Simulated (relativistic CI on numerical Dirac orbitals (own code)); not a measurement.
## Bh³⁷⁺: computed level list

Method of calculation: Dirac-Coulomb-Breit CI, separate exchange-only KLI orbitals for each configuration, model QED (radiative potential, 1s self-energy scaled to tabulated hydrogen-like ionisation energies), unscaled Slater integrals (own radial code, finite nucleus).

Configurations in the expansion (outside the closed core [Kr] 4d10 4f14): 5s²5p⁶5d², 5s²5p⁶5d5f, 5s²5p⁵5d³, 5s²5p⁶5d5g, 5s²5p⁶5d6s, 5s²5p⁵5d²5f, 5s5p⁶5d³, 5s²5p⁶5f6s, 5s²5p⁶5d6p, 5s²5p⁵5d²5g, 5s5p⁶5d²5f, 5s²5p⁶5f5g, 5s²5p⁶6s6p, 5s²5p⁶5d6d, 5s²5p⁵5d²6s, 5s5p⁶5d²5g, 5s²5p⁶5g6p, 5s²5p⁶5d6f, 5s²5p⁵5d²6p, 5s²5p⁶5d7s, 5s²5p⁶5f², 5s²5p⁵5f³, 5s²5p⁶5g², 5s²5p⁵5f5g², 5s²5p⁶6s², 5s²5p⁵5f6s², 5p⁶5d⁴, 5p⁵5d⁵, 5p⁵5d⁴5f, 5s²5p⁶5f6p, 5s²5p⁵5f²6p, 5s²5p⁶5g6s, 5s²5p⁵5f5g6s, 5s²5p⁶6p², 5s²5p⁵5f6p². Double excitations out of closed p, d and f shells are left out; levels of such configurations are missing from the list, as are those of other unlisted configurations, and high levels can miss mixing partners. These lack a partner that the ground configuration has and come out too high: 5s²5p⁵5d²5g, 5s5p⁶5d²5f, 5s²5p⁵5d²6s, 5s5p⁶5d²5g, 5s²5p⁵5d²6p.

The lowest level is 5s²5p⁶5d² ³F2, with 71 % of that term; Hund's rules for 5s²5p⁶5d² give ³F with J = 2, in agreement.

```csv
No.,Configuration,Term,J,E (cm⁻¹),%,Next component (%)
1,5s²5p⁶5d²,³F,2,0,71,24 ¹D
2,5s²5p⁶5d²,³P,0,56240,68,32 ¹S
3,5s²5p⁶5d²,³F,3,240076,99,
4,5s²5p⁶5d²,³P,2,264747,50,28 ¹D
5,5s²5p⁶5d²,³P,1,273589,99,
6,5s²5p⁶5d²,¹G,4,274924,73,27 ³F
7,5s²5p⁶5d²,³F,4,500371,73,27 ¹G
8,5s²5p⁶5d²,¹D,2,520158,47,46 ³P
9,5s²5p⁶5d²,¹S,0,581535,68,32 ³P
10,5p⁵5d³(2D),³D°,2,1211708,28,19 ⁵F°
11,5p⁵5d³(4F),⁵D°,1,1227023,27,22 ³P°
12,5p⁵5d³(4F),⁵D°,0,1233914,47,46 ³P°
13,5p⁵5d³(2D),³F°,3,1244804,25,17 ³G°
14,5p⁵5d³(4F),⁵F°,3,1422433,37,24 ⁵D°
15,5p⁵5d³(4P),⁵S°,2,1438417,28,22 ³P°
16,5p⁵5d³(4F),⁵G°,4,1440949,31,23 ⁵F°
17,5p⁵5d³(4F),⁵D°,2,1455473,37,37 ³F°
18,5p⁵5d³(4F),⁵D°,1,1458975,40,35 ³D°
19,5p⁵5d³(2F),³G°,5,1465753,32,32 ³H°
20,5p⁵5d³(4P),³P°,0,1466466,39,38 ⁵D°
21,5p⁵5d³(4F),³G°,3,1468366,44,24 ³F°
22,5p⁵5d³(2G),³F°,4,1468976,30,19 ³H°
23,5p⁵5d³(2G),³H°,6,1471087,43,25 ³I°
24,5p⁵5d³(4F),³G°,4,1491129,32,23 ³F°
25,5p⁵5d³(4P),³D°,2,1494527,32,24 ¹D°
26,5p⁵5d³(2P),³S°,1,1494714,33,26 ³P°
27,5p⁵5d³(4F),³G°,3,1498937,26,21 ³F°
28,5p⁵5d³(2G),³G°,5,1519539,31,31 ¹H°
29,5p⁵5d³(2D),³F°,4,1537479,37,22 ⁵D°
30,5p⁵5d³(2D),³P°,2,1547969,33,20 ³D°
31,5p⁵5d³(2H),³G°,3,1555073,52,19 ¹F°
32,5p⁵5d³(2D),³D°,3,1579815,42,16 ³F°
33,5p⁵5d³(2G),³F°,2,1588432,42,18 ¹D°
34,5p⁵5d³(4P),³D°,1,1619438,36,19 ³P°
35,5p⁵5d³(2F),³D°,1,1637141,40,23 ¹P°
36,5p⁵5d³(4F),⁵F°,4,1668476,27,26 ⁵D°
37,5p⁵5d³(2D),³D°,2,1682664,30,22 ³F°
38,5p⁵5d³(4F),⁵G°,5,1685707,42,23 ⁵F°
39,5p⁵5d³(4F),⁵G°,6,1699829,50,25 ³I°
40,5p⁵5d³(4P),⁵D°,3,1710224,21,19 ³G°
41,5p⁵5d³(2P),³D°,2,1710587,33,11 ³F°
42,5p⁵5d³(2D),³P°,1,1714262,62,18 ⁵D°
43,5p⁵5d³(4F),³G°,4,1715806,35,19 ⁵D°
44,5p⁵5d³(2H),³I°,7,1720212,100,
45,5p⁵5d³(4F),³G°,5,1720951,37,33 ³H°
46,5p⁵5d³(2D),³D°,3,1725717,51,15 ³F°
47,5p⁵5d³(2D),³F°,4,1725789,44,24 ³G°
48,5p⁵5d³(2F),³G°,5,1739992,58,18 ¹H°
49,5p⁵5d³(2F),³F°,3,1743434,36,30 ³D°
50,5p⁵5d³(2F),¹G°,4,1748510,35,20 ⁵D°
51,5s²5p⁶5d5f,³H°,4,1753999,61,17 ¹G°
52,5p⁵5d³(2H),³H°,6,1755564,68,26 ¹I°
53,5p⁵5d³(4P),³D°,1,1756069,57,15 ¹P°
54,5p⁵5d³(2D),³P°,0,1759348,79,18 ⁵D°
55,5p⁵5d³(2F),¹D°,2,1770331,39,38 ³F°
56,5p⁵5d³(4F),³G°,3,1784535,22,17 ⁵P°
57,5p⁵5d³(2D),³F°,4,1797059,46,33 ³G°
58,5p⁵5d³(2D),³P°,2,1802315,24,19 ¹D°
59,5p⁵5d³(2H),³G°,5,1810424,39,33 ¹H°
60,5p⁵5d³(2D),³P°,1,1818630,40,32 ³D°
61,5s²5p⁶5d5f,³F°,2,1828172,27,26 ¹D°
62,5p⁵5d³(2D),³F°,3,1831999,37,29 ¹F°
63,5p⁵5d³(2F),³D°,2,1841161,41,16 ¹D°
64,5p⁵5d³(2D),³D°,2,1846717,43,19 ¹D°
65,5p⁵5d³(2G),³F°,3,1846768,31,17 ¹F°
66,5p⁵5d³(2D),³P°,1,1857465,39,31 ³D°
67,5s²5p⁶5d5f,³H°,4,1862124,25,17 5s²5p⁵5d³ ¹G°
68,5p⁵5d³(2D),³P°,0,1863543,69,17 5s²5p⁶5d5f ³P°
69,5p⁵5d³(4F),³D°,2,1892900,36,19 5s²5p⁶5d5f ³F°
70,5p⁵5d³(4P),³S°,1,1896767,29,19 ³D°
```

Energies count from the lowest computed level; ° marks odd parity. Percentages are summed over parent terms; the parents shown are those of the largest component, closed shells are left out there.

The mean weight of the leading LS term, summed over parents, in these 70 levels is 44 %, and that of the leading jj configuration (from the same eigenvectors) 92 %, so jj coupling describes them better and the LS labels are nominal.

At this charge energies of transitions that change n are usually good to better than 1 %, and those within a shell (Δn = 0) to a few per cent. Terms inside the open d or f shell come out 10 to 20 % too wide with unscaled integrals.

LS names give the leading component of a level, which can be under half, so a name can repeat, a term be missing and a line seem to break the LS rules.

The run behind this took 9.6 s of wall time on one thread of Arm Neoverse V2. The host was shared with other jobs.
